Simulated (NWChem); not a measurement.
```
              SMILES   formula       geometry optimised at
-  -----------------  --------  --------------------------
A                BOC     CH5BO  B3LYP/6-31G* (spherical d)
B        C1NC[SiH2]1   C2H7NSi         PBE-D3(BJ)/def2-SVP
C  O[Si](O)([SiH3])O   Si2H6O3  B3LYP/6-31G* (spherical d)
D    F[SiH2]O[SiH2]F  Si2H4OF2               PBE0/def2-SVP
```

**Question.** Rank by dipole moment, lowest first, as NWChem gives it at TPSS/STO-3G. Flexible species stand in one conformer each, which need not be the lowest.

**Answer.** D (0.45 D), B (1.18 D), C (1.48 D), A (1.99 D)
